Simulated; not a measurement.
Consider the ligand exchange at the In–N bond: `C[O][In]([CH3])[NH2]` + H₂S → `C[O][In]([CH3])[SH]` + NH₃.

Calculated with an electronic-structure code (gas phase, PBE0-D4/def2-TZVP geometries, no zero-point term in ΔE). CCSD(T)/CBS is the MP2 limit (def2-TZVPP, def2-QZVPP) plus CCSD(T) − MP2 in def2-TZVPP, frozen cores. This one scheme is used for every species. DFT in def2-TZVPP. Elements past krypton have def2 core potentials. For In outer-core shells are correlated without core-valence functions, which leaves a few kJ/mol of doubt a bond. One conformer a species, not always the lowest.

`C[O][In]([CH3])[NH2]`:

Z-matrix (Å, degrees):
```
C
O 1 1.397
H 1 1.097 2 109.2
H 1 1.101 2 113.1 3 -119.2
H 1 1.101 2 112.9 3 118.9
In 2 1.998 1 122.0 3 176.8
N 6 2.017 2 109.6 1 -3.5
C 6 2.126 2 117.2 1 -178.3
H 7 1.009 6 118.1 2 21.6
H 7 1.008 6 120.3 2 160.7
H 8 1.090 6 110.3 2 -118.7
H 8 1.089 6 108.9 2 1.3
H 8 1.090 6 110.0 2 121.4
```

H₂S:

```xyz
3

S    -0.368    0.067   -0.494
H    -0.519    0.308    0.817
H     0.887   -0.375   -0.323
```

`C[O][In]([CH3])[SH]`:

Z-matrix (Å, degrees):
```
C
O 1 1.399
H 1 1.098 2 110.5
H 1 1.101 2 114.0 3 -120.7
H 1 1.098 2 110.3 3 118.8
In 2 1.990 1 123.4 3 118.1
S 6 2.373 2 107.3 1 -179.3
C 6 2.135 2 120.8 1 0.7
H 7 1.345 6 91.2 2 0.1
H 8 1.090 6 109.4 2 46.7
H 8 1.089 6 110.2 2 167.4
H 8 1.091 6 109.3 2 -72.5
```

NH₃:

```xyz
4

N    -0.206    0.161   -0.105
H     0.451    0.702    0.444
H    -0.569   -0.567    0.498
H     0.324   -0.296   -0.837
```

| species | PBE-D4 energy (Eh) |
| --- | --- |
| `C[O][In]([CH3])[NH2]` | -400.98245 |
| H₂S | -399.22838 |
| `C[O][In]([CH3])[SH]` | -743.73360 |
| NH₃ | -56.51101 |

(1) Work out ΔE.

Largest T1 diagnostic among the species: 0.015.

## Answers

(1) ΔE = (-743.73360) + (-56.51101) − (-400.98245) − (-399.22838) = -0.03378 Eh = -88.7 kJ/mol. CCSD(T)/CBS gives -82.8 kJ/mol.

From BLYP to BHLYP (50 % exact exchange), in def2-TZVPP and without D4, ΔE moves by −4.4 kJ/mol. Leaving LDA and LC-ωPBE aside and taking each functional with its dispersion term where it has one, the values, not all of them listed here, spread over 11.0 kJ/mol, from B97M-V to CAM-B3LYP-D4. LDA lies +3.5 kJ/mol from PBE without D4. In def2-TZVPP, CCSD(T) changes the Hartree–Fock value by +7.3 kJ/mol (the triples alone add −0.4 kJ/mol) and MP2 changes it by +4.8 kJ/mol.

Wall times of runs on species here (3 to 13 atoms): B3LYP-D4/def2-TZVPP single point (4 runs), 0.25 to 29 s each on 2 threads, plus one NVIDIA H100 GPU for 2 of the runs; PBE-D4/def2-TZVPP single point (4 runs), 0.2 to 5.5 s each on 2 threads, plus one NVIDIA H100 GPU for 2 of the runs; CCSD(T)/def2-QZVPP single point (2 runs), 8 to 10 s each on 2 threads; PBE0-D4/def2-TZVP vibrational analysis (4 runs), 2.9 s to 2.6 min each on 2 threads, plus one NVIDIA H100 GPU for 2 of the runs. The processor was AMD EPYC 7R13 (where recorded). Some hosts and some GPUs were shared, and the program was a development build.
